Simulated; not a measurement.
Input:

Input:
```yaml
crystal:
  periodic: [false, false, false]
  atoms:
    - {symbol: Ba, position_ang: [-0.00000000, -0.00000000, -0.60464707]}
    - {symbol: Cl, position_ang: [0.00000000, 0.00000000, 1.99177858]}
basis:
  gaussian:
    orbitals: def2-TZVP
hamiltonian:
  xc: {name: PBE}
total_charge: 1
relax: {f_tol: 0.003, max_steps: 100}
```

Problem. What final total energy does it print?

Solution. -485.41640 Eh (PBE/def2-TZVP). The basis has 77 functions.
